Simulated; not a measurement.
Values are calculated unless marked as measured or tabulated.
All-electron atom: the uranium ion U3+ in [Hg] 5f3 6p5 6f1 (not the ground configuration).

Level of theory: Dirac Kohn-Sham, PBE, spin-unpolarised, spherical densities, finite nucleus; open shells are shared between the two j in proportion to 2j + 1; Fermi nuclear charge, rms radius 5.8571 fm (a radial shooting solver on a logarithmic mesh with Libxc functionals).

Energy parts (hartree):
total: -28062.0801
kinetic: 34312.6555
electron-nucleus: -72272.0537
Hartree: 10374.7519
exchange-correlation: -477.4338

Orbitals (lengths in bohr, moments of r in powers of bohr):
\begin{tabular}{lrrr}
orbital & occ. & eigenvalue (hartree) & <r^4> \\ \hline
1s1/2 & 2 & -4251.000 & 1.964e-07 \\
2s1/2 & 2 & -794.8827 & 0.00002664 \\
2p1/2 & 2 & -767.3537 & 0.00001520 \\
2p3/2 & 4 & -626.7240 & 0.00002871 \\
3s1/2 & 2 & -201.4640 & 0.0009472 \\
3p1/2 & 2 & -188.7584 & 0.0008020 \\
3p3/2 & 4 & -156.3586 & 0.001275 \\
3d3/2 & 4 & -135.9255 & 0.0008070 \\
3d5/2 & 6 & -129.3491 & 0.0009216 \\
4s1/2 & 2 & -52.13254 & 0.01924 \\
4p1/2 & 2 & -46.37099 & 0.01957 \\
4p3/2 & 4 & -37.92508 & 0.02983 \\
4d3/2 & 4 & -28.66534 & 0.03135 \\
4d5/2 & 6 & -27.11123 & 0.03524 \\
4f5/2 & 6 & -14.94496 & 0.03775 \\
4f7/2 & 8 & -14.54014 & 0.03996 \\
5s1/2 & 2 & -12.40906 & 0.3494 \\
5p1/2 & 2 & -10.16823 & 0.4201 \\
5p3/2 & 4 & -8.17248 & 0.6460 \\
5d3/2 & 4 & -4.87496 & 1.102 \\
5d5/2 & 6 & -4.57861 & 1.253 \\
5f5/2 & 1.28571 & -1.18336 & 9.037 \\
5f7/2 & 1.71429 & -1.14933 & 9.856 \\
6s1/2 & 2 & -2.80002 & 7.876 \\
6p1/2 & 1.66667 & -2.13563 & 12.01 \\
6p3/2 & 3.33333 & -1.78273 & 19.07 \\
6d3/2 & 0 & -0.98578 & 62.19 \\
6d5/2 & 0 & -0.95044 & 70.47 \\
6f5/2 & 0.428571 & -0.41426 & 867.0 \\
6f7/2 & 0.571429 & -0.41149 & 894.9 \\
7s1/2 & 0 & -0.90964 & 177.2 \\
\end{tabular}

The highest occupied level is 6f7/2 at -11.197 eV. The configuration is held as typed, so some empty levels lie below it. The density falls to 0.001 e/bohr^3 at r = 4.67 bohr. The electron density at the nucleus is 6.135e+06 e/bohr^3. Summed over all electrons, <r^2> = 71.77 bohr^2, which gives a Langevin (diamagnetic) susceptibility term of -56.8 x 10^-6 cm^3/mol.

The calculation behind this took 0.29 s of wall time on one thread (processor not recorded).
